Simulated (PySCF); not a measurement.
Allyl acetate, C₅H₈O₂.
Bonds: C1–C2 (double), C2–C3, C3–O4, O4–C5, C5–C6, C5–O7 (double). Hydrogens: H8, H9 on C1; H10 on C2; H11, H12 on C3; H13, H14, H15 on C6.

Level: wB97X-D/pcSseg-2 in PySCF, non-relativistic, on one gas-phase PBE0-D3(BJ)/def2-TZVP geometry that isn't relaxed in the solvent. The solvent is an IEF-PCM continuum (Bondi radii, 1.10 Å for H, scaled by 1.2). Only the electrostatic response of the medium enters.

Gas phase at wB97X-D/pcSseg-2: HOMO -9.64 eV, LUMO 1.67 eV, dipole 1.72 D.

Problem. What does the continuum do to the energy, the frontier levels and the dipole at wB97X-D/pcSseg-2 in chloroform?

Solution. 
```json
{"solvent": "chloroform", "ε": "4.711", "E(solvent) − E(gas) (kcal/mol)": "-4.22", "polarisation term (kcal/mol)": "-4.64", "distortion of the solute (kcal/mol)": "0.42", "HOMO (eV)": "-9.66", "LUMO (eV)": "1.72", "dipole (D)": "2.14"}
```

The polarisation term is half the interaction of the solute with the surface charges that it induces; the rest is the cost of distorting the solute's density. The sum is the electrostatic part of solvation alone.

Problem. Which radius a makes the point-dipole formula ΔE = −[(ε − 1)/(2ε + 1)]·μ²/a³ give the value in chloroform, with the gas-phase dipole?

Solution. μ = 0.679 au and |ΔE| = 0.00673 Eh give a = 1.53 Å; the farthest nucleus lies 3.52 Å from the centroid of the nuclei, so such a sphere wouldn't even hold the nuclei. The formula assumes a rigid point dipole at the centre of a sphere.

Shape of the structure used: `[CH2:1]=[CH:2][CH2:3][O:4][C:5]([CH3:6])=[O:7]`: C1–C2–C3–O4 120°, C2–C3–O4–C5 -90°, C3–O4–C5–C6 178°.

wB97X-D is run here without its empirical dispersion term; that term would change no orbital, density or response property at a fixed geometry.

Run times: two timed runs behind this (wB97X-D/pcSseg-2 NMR shielding; inputs of 15 atoms) needed 65 s of wall time each, on one thread of Arm Neoverse V2. The hosts were shared, so the times are rough.
